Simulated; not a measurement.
Correlation energies from several functionals, in hartree. Species: Ga2+ [Ar] 3d10 4s1; Mc [Rn] 5f14 6d10 7s2 7p3. Method: non-relativistic Kohn-Sham, r2SCAN, spin-polarised, spherical densities, point nucleus; meta-GGA in the generalised Kohn-Sham scheme; computed with a radial shooting solver on a logarithmic mesh with Libxc functionals. Every spin shell is full or empty, so the densities are truly spherical. Functionals are evaluated on that one density, not self-consistently.

functional     Ga2+       Mc
PW92        -2.6629  -12.517
VWN5        -2.6758  -12.565
Wigner      -1.5305  -6.1781
Chachiyo    -2.6232  -12.395
LYP         -1.4186  -6.3898
PW91        -1.5273  -8.1384
TPSS        -1.4067  -7.6123
revTPSS     -1.4270  -7.6651

Timing: of two timed runs behind this, the shorter took 0.13 s of wall time and the longer 0.23 s, on one thread (processor not recorded).
